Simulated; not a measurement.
Reactions of C₂H₃BZn, SMILES `C#C[BH][ZnH]`.

Gas-phase electronic energies from the program, PBE0-D4/def2-TZVP geometries. CCSD(T)/CBS adds triple-zeta CCSD(T) − MP2 to the extrapolated MP2 energy (def2 sets, frozen cores). Functionals use def2-TZVPP. B3LYP here is the variant with VWN-RPA as its local correlation; programs differ in this. Elements past krypton have def2 core potentials. For Sn outer-core shells are correlated without core-valence functions, which leaves a few kJ/mol of doubt a bond. Scalar relativity is left out up to krypton. One conformer a species, not always the lowest.

```csv
reaction,PBE0-D4 (kJ/mol),B3LYP-D4 (kJ/mol),B2PLYP (kJ/mol),ωB97M-V (kJ/mol)
`C#C[BH][ZnH]` + `CNC` → `C[N](C)[ZnH]` + `BC#C`,-17,-25,-29,-22
`C#C[BH][ZnH]` + CH₃NH₂ → `C[NH][ZnH]` + `BC#C`,-19,-27,-32,-26
`C#C[BH][ZnH]` + `[BH2][Zn][SiH3]` → `[BH2][Zn][SiH2][ZnH]` + `BC#C`,-52,-49,-49,-48
`C#C[BH][ZnH]` + `O[SiH2][SnH2][Cl]` → `O[SiH2][BH][ZnH]` + `C#[C][SnH2][Cl]`,96,99,88,87
`C#C[BH][ZnH]` + `O[SiH2]F` → `F[SiH2][O][ZnH]` + `BC#C`,-86,-96,-102,-95
```

Question: Give the CCSD(T)/CBS values in the same order. (An estimate is asked.)

Answer: Computed: -28, -31, -52, 80, -102 kJ/mol.

Largest T1 diagnostic: 0.016, for `C#C[BH][ZnH]`.

Wall-clock times of runs on species here: PBE0-D4/def2-TZVP vibrational analysis (9 runs), 25 s to 2 min each. They ran on 2 to 4 threads of various AMD EPYC, Arm Neoverse and Intel Xeon processors (where recorded), plus one NVIDIA H100 GPU for one of the runs. Some shared hosts and GPUs; development build.
